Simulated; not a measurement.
Coulomb parameter of the 5f shell of neutral uranium in the model configuration [Rn] 5f1.5 6d1 7s2 7p1.5, as a second difference U = [E(n + 0.25) + E(n - 0.25) - 2 E(n)] / (0.25)^2 with all orbitals relaxed. "Bare": the charge of the atom changes with n. "Screened": the 7p shell takes up the change at fixed total charge, which measures U(5f,5f) + U(7p,7p) - 2 U(5f,7p). Calculated with a radial shooting solver on a logarithmic mesh with Libxc functionals: scalar-relativistic Kohn-Sham, BLYP, spin-unpolarised, spherical densities, finite nucleus; Fermi nuclear charge, rms radius 5.8571 fm.

| case | configuration | E - E(n) (eV) |
|---|---|---|
| start | [Rn] 5f1.5 6d1 7s2 7p1.5 | 0.000 |
| bare +0.25 | [Rn] 5f1.75 6d1 7s2 7p1.5 | -2.609 |
| bare -0.25 | [Rn] 5f1.25 6d1 7s2 7p1.5 | 3.283 |
| screened +0.25 | [Rn] 5f1.75 6d1 7s2 7p1.25 | -2.205 |
| screened -0.25 | [Rn] 5f1.25 6d1 7s2 7p1.75 | 2.541 |

U(bare) = 10.777 eV, U(screened by 7p) = 5.378 eV, against the Slater integral F0(5f,5f) = 18.457 eV with frozen orbitals. The step up makes a negative ion, whose loosely bound charge lowers the bare value.

Run times: 5 timed runs behind this needed 0.17 to 0.18 s of wall time each (median 0.17 s), on one thread (processor not recorded).
